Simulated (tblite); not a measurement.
A tight-binding relaxation on `C=C[C@@H](O)[Ga@@H-]([NH3+])[CH2]C`.

Computed with GFN2-xTB geometry optimisation, gas phase (tblite 0.8.0). Start geometry: from a force field or distance geometry. The command runs a driver script over a list of jobs; the input below is this job's line of settings and its coordinates in Å.

Command:
```bash
OMP_NUM_THREADS=1 python probes_run.py task.json out
```

Input:
```
{"job": {"kind": "relax", "xc": "GFN2-xTB", "basis": "xTB"}, "charge": 0, "multiplicity": 1}
C     -2.934400    -0.965300     0.031900
C     -2.413700     0.190800     0.387000
C     -0.993800     0.251600     0.865800
O     -0.648500    -0.774200     1.701300
Ga     0.151600     0.473600    -0.723200
N      0.774900     2.281300    -0.765100
C      1.690600    -0.710700    -0.862600
C      2.162800    -1.386000     0.385200
H     -2.413100    -1.918100     0.045000
H     -3.982100    -0.954300    -0.295600
H     -2.990200     1.094600     0.359700
H     -0.920900     1.194600     1.457400
H     -0.321300    -0.370500     2.572800
H     -0.790800     0.229300    -2.035700
H      0.754400     2.634700    -1.735700
H      1.708900     2.346400    -0.306800
H      0.086300     2.820400    -0.168900
H      1.465800    -1.510400    -1.623300
H      2.555600    -0.117000    -1.267000
H      2.058000    -2.499100     0.214400
H      1.720300    -1.053000     1.325500
H      3.269300    -1.239400     0.437200
```

Output:
```
step      E/eV     max force
  0    -704.42895    3.608
  1    -704.96470    2.285
  2    -705.14976    1.511
  3    -705.34132    0.911
  4    -705.45157    1.022
  5    -705.53823    0.722
  6    -705.58317    0.432
  7    -705.62012    0.380
  8    -705.64487    0.470
  9    -705.66481    0.458
... (227 lines left out)
237    -706.33879    0.027
238    -706.33890    0.025
239    -706.33899    0.028
240    -706.33906    0.024
241    -706.33911    0.024
242    -706.33915    0.013
243    -706.33919    0.013
244    -706.33922    0.014
245    -706.33924    0.011
246    -706.33926    0.009
```

«max force» is the largest atomic force in eV/Å.

**Question.** From which step on does the largest force stay under 0.1 eV/Å, and how much energy is left to gain from there?

**Answer.** From step 130 (0.079 eV/Å), 32.9 meV above the end.

In short: energy lowered by 44.1 kcal/mol over 246 steps; largest atomic force 0.009 eV/Å at the end.

**Question.** Where do the atoms end?

**Answer.** 1.127 Å rms from the input after alignment:
```
atom  x, y, z in Å
C1    -3.3071   -0.0838    0.1780
C2    -2.3055    0.3512    0.9359
C3    -0.9511   -0.2133    0.9623
O4    -0.8890   -1.5978    0.4720
Ga5    0.1517   -0.1014   -0.7535
N6     0.5500    2.1492   -1.0445
C7     2.0645   -0.8213   -0.7487
C8     2.6533   -0.8401    0.6663
H9    -3.1888   -0.9246   -0.4878
H10   -4.2732    0.3916    0.1840
H11   -2.4448    1.2116    1.5823
H12   -0.5457   -0.1864    1.9818
H13   -1.6288   -2.1039    0.8335
H14   -0.8223   -0.1189   -1.9745
H15    0.8622    2.3276   -1.9947
H16    1.2219    2.5605   -0.4026
H17   -0.3447    2.6149   -0.9152
H18    2.0901   -1.8391   -1.1548
H19    2.7098   -0.2220   -1.4039
H20    2.0425   -1.4660    1.3175
H21    2.6733    0.1645    1.0927
H22    3.6713   -1.2331    0.6729
```

The run took 2.2 s on Arm Neoverse V1, one thread (shared host).
Labels such as C1 count atoms from 1, the log's own numbers from 0.
